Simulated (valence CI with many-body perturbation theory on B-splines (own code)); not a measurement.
## Bk¹⁶⁺: E2, M1 decay

Calculated by valence CI with perturbative core correlation (CI+MBPT): three valence electrons over a frozen Dirac-Fock core [Xe] 4f14 5d10, radial functions for each j: 8 s, 8 p, 9 d, 9 f, 6 g, 3 h, 2 i, with the one-electron correlation potential Σ1 (screened to all orders), the two-electron term Σ2, the three-electron term Σ3, Breit, model QED; selected single and double excitations, second order for the rest (own B-spline code, finite nucleus).

No measured spectrum was set against this ion. As an estimate, terms of the open shell hold to a few per cent of their energy, and close levels can change places; configurations with another count of f electrons can be misplaced by thousands of cm⁻¹. Core correlation moves these levels by up to 16000 cm⁻¹, and in measured spectra 5 to 20 % of such shifts remained as error; rates that hang on mixing are uncertain with them. The lowest computed level is not the ground level that NIST lists (2F°5/2, for many ions itself from theory).

Lines 1 to 34 of 34 in falling wavelength, among levels below 60.635 eV, chosen from the decays that carry over 1 % of a level's rate. Wavelengths and rates use the calculated energies, so an error of 5000 cm⁻¹ moves a line at 1101 nm by 55 % and its rate by three times that or more. Electric multipoles are in the length gauge, E1 and E2 with the static RPA response of the core. Weak lines are less certain than strong ones. Lines between different terms over intervals too small for the method are left out, as are lines whose strength nearly cancels. Where a level lies close to another of its J and parity, the split of strength between their lines is uncertain.

Levels are named by their leading jj configuration (3d3/2^4 stands for four electrons in 3d with j = 3/2), which in mixed levels can hold well under half, so a name can repeat and another be missing. Letters in brackets count levels of one name in rising energy.

| λ vac (nm) | Upper | Lower | Type | A (s⁻¹) | Branch % |
| --- | --- | --- | --- | --- | --- |
| 1101 | (5f5/2 6s^2) J=5/2 | (6s^2 6p1/2) J=1/2 | E2 | 1.09e-03 | 100.0 |
| 1064 | (5f5/2 5f7/2 6s) J=13/2 | (5f5/2 5f7/2 6s) J=11/2 [b] | M1 | 2.88e+00 | 2.6 |
| 890.1 | (5f7/2^2 6s) J=13/2 | (5f5/2 5f7/2 6s) J=11/2 [a] | M1 | 3.92e+01 | 100.0 |
| 836.9 | (5f5/2 5f7/2 6s) J=11/2 [b] | (5f5/2 5f7/2 6s) J=9/2 [b] | M1 | 3.90e+00 | 10.7 |
| 800.3 | (5f7/2^2 6s) J=11/2 | (5f5/2 5f7/2 6s) J=11/2 [b] | M1 | 1.28e+01 | 7.5 |
| 739.3 | (5f5/2 5f7/2 6s) J=11/2 [a] | (5f5/2^2 6s) J=9/2 | M1 | 7.83e+01 | 99.6 |
| 717.7 | (5f5/2 5f7/2 6s) J=11/2 [b] | (5f7/2^2 6s) J=13/2 | M1 | 6.22e+00 | 17.1 |
| 637.7 | (5f5/2 5f7/2 6s) J=11/2 [b] | (5f5/2 5f7/2 6s) J=9/2 [a] | M1 | 2.07e+01 | 56.8 |
| 536.6 | (5f7/2 6s^2) J=7/2 | (5f5/2 6s^2) J=5/2 | M1 | 7.50e+01 | 100.0 |
| 428.5 | (5f5/2 5f7/2 6s) J=13/2 | (5f7/2^2 6s) J=13/2 | M1 | 3.02e+01 | 27.8 |
| 409.1 | (5f7/2^2 6s) J=11/2 | (5f5/2 5f7/2 6s) J=9/2 [b] | M1 | 2.14e+01 | 12.5 |
| 354.9 | (5f7/2^2 6s) J=11/2 | (5f5/2 5f7/2 6s) J=9/2 [a] | M1 | 8.73e+01 | 51.0 |
| 351.7 | (5f5/2 5f7/2 6s) J=11/2 [b] | (5f7/2 6s 6p1/2) J=9/2 | M1 | 3.66e+00 | 10.1 |
| 289.3 | (5f5/2 5f7/2 6s) J=13/2 | (5f5/2 5f7/2 6s) J=11/2 [a] | M1 | 7.53e+01 | 69.3 |
| 265.5 | (5f7/2^2 6s) J=11/2 | (5f5/2 5f7/2 6s) J=11/2 [a] | M1 | 1.30e+01 | 7.6 |
| 258.4 | (5f5/2 5f7/2 6s) J=11/2 [b] | (5f5/2^2 6s) J=9/2 | M1 | 1.66e+00 | 4.5 |
| 244.3 | (5f7/2^2 6s) J=11/2 | (5f7/2 6s 6p1/2) J=9/2 | M1 | 2.17e+01 | 12.7 |
| 195.4 | (5f7/2^2 6s) J=11/2 | (5f5/2^2 6s) J=9/2 | M1 | 1.27e+01 | 7.4 |
| 63.06 | (5f7/2 6s 6p3/2) J=11/2 | (5f7/2^2 6s) J=9/2 | M1 | 1.43e+03 | 1.7 |
| 58.10 | (5f7/2 6s 6p3/2) J=11/2 | (5f5/2 5f7/2 6s) J=9/2 [b] | M1 | 1.02e+04 | 12.3 |
| 58.10 | (5f7/2 6s 6p3/2) J=11/2 | (5f5/2 5f7/2 6s) J=9/2 [b] | E2 | 1.38e+03 | 1.7 |
| 57.59 | (6s^2 6p3/2) J=3/2 | (5f7/2 6s^2) J=7/2 | E2 | 7.23e+03 | 7.5 |
| 57.44 | (5f7/2 6s 6p3/2) J=11/2 | (5f7/2^2 6s) J=13/2 | E2 | 3.86e+03 | 4.7 |
| 56.86 | (5f7/2 6s 6p3/2) J=11/2 | (5f5/2 5f7/2 6s) J=9/2 [a] | M1 | 1.28e+04 | 15.5 |
| 56.86 | (5f7/2 6s 6p3/2) J=11/2 | (5f5/2 5f7/2 6s) J=9/2 [a] | E2 | 1.27e+03 | 1.5 |
| 55.24 | (5f7/2 6s 6p3/2) J=11/2 | (5f7/2 6s 6p1/2) J=7/2 [b] | E2 | 2.04e+03 | 2.5 |
| 53.02 | (5f7/2 6s 6p3/2) J=11/2 | (5f7/2 6s 6p1/2) J=9/2 | M1 | 3.28e+04 | 39.8 |
| 53.02 | (5f7/2 6s 6p3/2) J=11/2 | (5f7/2 6s 6p1/2) J=9/2 | E2 | 1.58e+03 | 1.9 |
| 52.01 | (6s^2 6p3/2) J=3/2 | (5f5/2 6s^2) J=5/2 | E2 | 1.88e+03 | 1.9 |
| 50.73 | (5f7/2 6s 6p3/2) J=11/2 | (5f7/2 6s 6p1/2) J=7/2 [a] | E2 | 8.00e+03 | 9.7 |
| 50.28 | (5f7/2 6s 6p3/2) J=11/2 | (5f5/2^2 6s) J=9/2 | M1 | 3.91e+03 | 4.7 |
| 49.66 | (6s^2 6p3/2) J=3/2 | (6s^2 6p1/2) J=1/2 | M1 | 6.85e+04 | 71.2 |
| 49.66 | (6s^2 6p3/2) J=3/2 | (6s^2 6p1/2) J=1/2 | E2 | 1.86e+04 | 19.3 |
| 48.47 | (5f7/2 6s 6p3/2) J=11/2 | (5f5/2 6s 6p1/2) J=7/2 | E2 | 1.16e+03 | 1.4 |

Time and hardware: the calculation behind this needed 3.8 min of wall time on one thread of Arm Neoverse V1. The host was shared, so the time is rough.
